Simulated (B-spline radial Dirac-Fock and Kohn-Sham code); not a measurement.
These are calculated numbers from a B-spline atomic structure program; the model is ΔSCF Dirac-Fock with Breit, self-energy and vacuum polarisation, finite nucleus, configuration average. Free atoms and ions in their tabulated ground configurations, energies from the vacuum level.

**Question.** Order these levels by binding energy, lowest first.
A. Fm⁺ 2p3/2
B. Lv 3s
C. Hg 2s
D. Au⁺ 2s
E. Ra⁷⁺ 2s
F. W²⁺ 2s

**Answer.** B (11938.5 eV), F (12132.0 eV), D (14377.4 eV), C (14856.9 eV), E (19331.7 eV), A (20877.7 eV).
